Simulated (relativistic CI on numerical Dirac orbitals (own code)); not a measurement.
Calculated at this level of theory: Dirac-Coulomb-Breit CI, separate exchange-only KLI orbitals for each configuration, a model potential for QED, unscaled Slater integrals (own radial code, finite nucleus).

Configurations in the expansion (outside the closed core [Ar]): 3d10.4s2, 3d10.4s.4p, 3d10.4p2, 3d10.4s.4d, 3d10.4s.4f, 3d10.4d2, 3d10.4p.4d, 3d10.4f2, 3d10.4p.4f, 3d10.4d.4f, 3d10.4s.5s, 3d10.4s.5p, 3d10.4s.5d, 3d10.4s.5f, 3d10.4s.5g, 3d10.4s.6s, 3d10.4s.6p, 3d9.4s2.4p, 3d10.4s.6d, 3d10.4s.6f, 3d10.4s.7s, 3d9.4s2.4d, 3d9.4s2.4f, 3d9.4s2.5s, 3d9.4s2.5p, 3d9.4s2.5d. Double excitations out of closed p, d and f shells are left out; levels of such configurations are missing from the list, as are those of other unlisted configurations, and high levels can miss mixing partners. These lack a partner that the ground configuration has and come out too high: 3d9.4s2.4p, 3d9.4s2.4d, 3d9.4s2.4f, 3d9.4s2.5s, 3d9.4s2.5p.

At this charge energies of transitions that change n are usually good to better than 1 %, and those within a shell (Δn = 0) to a few per cent.

Outline of the computed level scheme of No LXXIII. Lowest level of each configuration: 3d10.4s2 1S_0 at 0.00 eV; 3d10.4s.4p 3P°_0 at 159.14 eV; 3d10.4p2 3P_0 at 361.05 eV; 3d10.4s.4d 3D_1 at 987.35 eV; 3d10.4p.4d 3F°_2 at 1154.48 eV; 3d10.4s.4f 3F°_2 at 1363.32 eV; 3d10.4p.4f 3G_3 at 1538.22 eV; 3d10.4d2 3F_2 at 1986.30 eV.

Some strong electric-dipole decays among the lowest 45 levels: 3d10.4d2 3P_0 → 3d10.4p.4d 3D°_1 (2.2e+13 s⁻¹); 3d10.4p2 1S_0 → 3d10.4s.4p 1P°_1 (1.8e+13 s⁻¹); 3d10.4p.4d 3D°_1 → 3d10.4p2 3P_0 (1.5e+13 s⁻¹); 3d10.4s.4d 3D_2 → 3d10.4s.4p 3P°_1 (1.5e+13 s⁻¹); 3d10.4p.4d 3F°_3 → 3d10.4s.4d 3D_2 (1.3e+13 s⁻¹); 3d10.4s.4p 1P°_1 → 3d10.4s2 1S_0 (1.2e+13 s⁻¹); 3d10.4d2 3F_2 → 3d10.4p.4d 3F°_2 (1.1e+13 s⁻¹); 3d10.4d2 3P_1 → 3d10.4p.4d 3P°_2 (1.1e+13 s⁻¹).

LS names give the leading component of a level, which can be under half, so a name can repeat, a term be missing and a line seem to break the LS rules.

Cost: the run behind this took 1.7 s of wall time on one thread of Arm Neoverse V2. The host was shared with other jobs, which can slow a run.
